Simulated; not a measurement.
What each rung costs, and what it gives

Saddle point of CH$_{10}$OSi$_{2}$, closed shell (Si₂H₆ ([SiH3][SiH3]) + CH₄O ([CH3][OH]) → CH₆OSi ([CH3][O][SiH3]) + SiH₄; bonds formed: Si1–O7, Si2–H6; bonds broken: Si1–Si2, H6–O7), PBE0-D4/def2-TZVP structure:

| atom | x (Å) | y (Å) | z (Å) |
| --- | --- | --- | --- |
| Si1 | -1.2351 | -0.3196 | -0.0872 |
| Si2 | 0.6396 | -0.8593 | 1.9037 |
| H3 | -0.9539 | -1.6707 | -0.6248 |
| H4 | -2.1096 | 0.3358 | -1.1168 |
| H5 | -2.0802 | -0.2969 | 1.1349 |
| H6 | 0.7038 | 0.4062 | 0.2473 |
| O7 | 0.0833 | 0.8846 | -0.4733 |
| C8 | 0.5491 | 1.1734 | -1.8054 |
| H9 | 0.3193 | -0.0804 | 3.1422 |
| H10 | 2.1186 | -1.1216 | 1.9697 |
| H11 | 0.0024 | -2.2013 | 2.0930 |
| H12 | -0.3228 | 1.3974 | -2.4167 |
| H13 | 1.0816 | 0.3121 | -2.2116 |
| H14 | 1.2036 | 2.0405 | -1.7548 |

Barriers are electronic and count from the start structure reached by relaxing down the imaginary mode.

Computed with an electronic-structure code (basis: as named in each row); correlated methods freeze the cores. B3LYP uses VWN-RPA correlation. Extrapolation: Hartree–Fock as exp(−7.88 √X), correlation as X^−2.97.

Times are rough, for one single point on 8 threads of a shared host (Arm Neoverse V1).

The estimate by CCSD(T) at an estimated basis limit (MP2 extrapolated from triple and quadruple zeta, plus CCSD(T) − MP2 in triple zeta) is 1.744 eV.

```
      method       basis  time (s)  barrier (eV)  method less estimate
          HF      STO-3G   under 1         3.526                 1.782
      PBE-D4      STO-3G   under 1         1.674                -0.070
       SPW92    def2-SVP   under 1         1.184                -0.560
    B3LYP-D4       6-31G   under 1         1.813                 0.069
      PBE-D4    def2-SVP   under 1         1.501                -0.243
     PBE0-D4    def2-SVP   under 1         1.696                -0.047
       SPW92  def2-TZVPP   under 1         1.136                -0.608
      PBE-D4  def2-TZVPP         1         1.428                -0.316
     BLYP-D4  def2-TZVPP         1         1.548                -0.196
    B3LYP-D4  def2-TZVPP         2         1.678                -0.066
    BHLYP-D4  def2-TZVPP         2         1.877                 0.133
CAM-B3LYP-D4  def2-TZVPP         2         1.740                -0.004
     PBE0-D4  def2-TZVPP         2         1.598                -0.146
     wB97M-V    def2-SVP         2         1.741                -0.003
   r2SCAN-D4  def2-TZVPP         3         1.549                -0.195
     CCSD(T)    def2-SVP         3         2.016                 0.272
  r2SCAN0-D4  def2-TZVPP         3         1.659                -0.085
    PBE-QIDH  def2-TZVPP         4         1.706                -0.038
  RPA on PBE  def2-TZVPP         4         1.763                 0.019
      B2PLYP  def2-TZVPP         4         1.729                -0.015
     wB97X-V  def2-TZVPP         5         1.789                 0.046
     wB97M-V  def2-TZVPP         6         1.672                -0.072
      B97M-V  def2-TZVPP         6         1.689                -0.055
         MP2  def2-QZVPP        16         1.682                -0.062
     CCSD(T)  def2-TZVPP       100         1.757                 0.014
```

All methods are single points on the PBE0-D4 structures.

No T1 diagnostic of these runs exceeds 0.013.

Labels in which every atom is bracketed show which atoms are joined, not bond orders.
